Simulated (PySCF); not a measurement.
# Finite-field polarisability of C⁻ (carbon, charge -1)

[He] 2s2 2p3, high-spin 4S determinant. Computed with PySCF 2.14 in aug-cc-pVQZ-DK, with scalar relativity by spin-free X2C-1e. Frozen: 1s2. Energy changes in a uniform field (μhartree):

| axis | F (au) | HF | MP2 | CCSD | CCSD(T) |
| --- | --- | --- | --- | --- | --- |
| x | 0.0022 | -97.691 | -111.735 | -114.366 | -119.534 |
| x | 0.0044 | -392.022 | -448.216 | -458.870 | -479.576 |

(1) Derive α along x at CCSD(T) from the two fields.

(2) And the mean polarisability at each level?

The polarisability of an anion needs two sets of diffuse s and p functions; this basis lacks them, so these values show the method and not the converged property.

Answers

(1) With ΔE = −αF²/2 − γF⁴/24, α = −(16 ΔE(F) − ΔE(2F))/(6F²) = 49.34 bohr³.

(2) HF 40.33, MP2 46.13, CCSD 47.21, CCSD(T) 49.34 bohr³.
